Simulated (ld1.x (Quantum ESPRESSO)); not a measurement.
## Scattering properties, ultrasoft potential for Sm (Z = 62)

* Element: Sm (Z = 62)
* Generator: ld1.x (Quantum ESPRESSO) 7.5
* Type: ultrasoft
* Functional: LDA (PZ)
* Relativity: scalar-relativistic
* Frozen core: [Kr] 4d10 4f5
* Valence charge: 11
* Reference configuration: 5s2 5p6 5d0 6s0 6p0 (charge +3)
* Partial waves: 5s (bound): rcut 1.70, rcutus 2.15 bohr; 6s (bound, empty): rcut 1.70, rcutus 2.15 bohr; 5p (bound): rcut 2.95, rcutus 3.10 bohr; 6p (bound, empty): rcut 2.95, rcutus 3.10 bohr; 5d (bound, empty): rcut 1.95, rcutus 2.35 bohr; 5d channel at 0.15 Ry: rcut 1.95, rcutus 2.35 bohr
* Local potential: all-electron potential smoothed inside 1.95 bohr (lloc = -2)
* Core correction: a·sin(br)/r model core inside 1.25 bohr
* Augmentation charge: PSQ, inside the norm-conserving radii

The phase is arctan(r·u′/u) with u = r·R(r), unwrapped; energies in Ry, scanned from -7 to 5 Ry. A pole is an energy at which the radial function vanishes at the test radius. The pseudo phase is shifted by a multiple of π to meet the all-electron one at the reference energy, and phase errors are pseudo minus all-electron; the curves can meet again beyond the range given. Levels narrower than the energy grid can be missing from the lists of poles.

For each channel, where are the poles, and over which energies does the pseudopotential scatter like the atom?

```json
{"channel": "s", "radius (bohr)": "3.33", "reference energy (Ry)": "-1.61", "poles, all-electron": "-5.22, -0.25", "poles, pseudo": "-5.22, -0.31, 2.95", "unbroken range about the reference energy with phases within 0.05 rad": "below 0.6", "phase error 1 Ry above the reference energy (rad)": "-0.006"}
{"channel": "p", "radius (bohr)": "3.33", "reference energy (Ry)": "-1.23", "poles, all-electron": "-3.64, 0.79", "poles, pseudo": "-3.64, 0.53", "unbroken range about the reference energy with phases within 0.05 rad": "below 0.9", "phase error 1 Ry above the reference energy (rad)": "-0.017"}
{"channel": "d", "radius (bohr)": "3.33", "reference energy (Ry)": "-1.81", "poles, all-electron": "-1.50, 2.67", "poles, pseudo": "-1.50, 2.56", "unbroken range about the reference energy with phases within 0.05 rad": "below 4.1", "phase error 1 Ry above the reference energy (rad)": "-0.000"}
```

Phases in the d channel:

```tsv
E (Ry)	all-electron	pseudo
-7.00	1.442	1.442
-6.74	1.439	1.438
-6.48	1.435	1.435
-6.22	1.431	1.431
-5.96	1.427	1.427
-5.70	1.422	1.422
-5.44	1.417	1.417
-5.18	1.412	1.411
-4.92	1.405	1.405
-4.66	1.398	1.398
-4.40	1.389	1.389
-4.14	1.379	1.379
-3.88	1.368	1.367
-3.62	1.353	1.353
-3.36	1.334	1.334
-3.10	1.309	1.309
-2.84	1.272	1.271
-2.58	1.208	1.208
-2.32	1.068	1.067
-2.06	0.463	0.461
-1.80	-1.202	-1.202
-1.54	-1.548	-1.548
-1.28	-1.667	-1.667
-1.02	-1.743	-1.743
-0.76	-1.814	-1.814
-0.50	-1.901	-1.901
-0.24	-2.033	-2.033
0.02	-2.289	-2.289
0.28	-2.889	-2.889
0.54	-3.759	-3.761
0.80	-4.211	-4.214
1.06	-4.407	-4.411
1.32	-4.512	-4.515
1.58	-4.577	-4.581
1.84	-4.622	-4.627
2.10	-4.657	-4.663
2.36	-4.684	-4.692
2.62	-4.708	-4.718
2.88	-4.730	-4.742
3.14	-4.751	-4.766
3.40	-4.772	-4.792
3.66	-4.794	-4.821
3.92	-4.819	-4.858
4.18	-4.848	-4.909
4.44	-4.886	-4.988
4.70	-4.940	-5.138
4.96	-5.025	-5.513
```

Time and hardware: the run behind this took 1.3 s on one thread (processor not recorded).
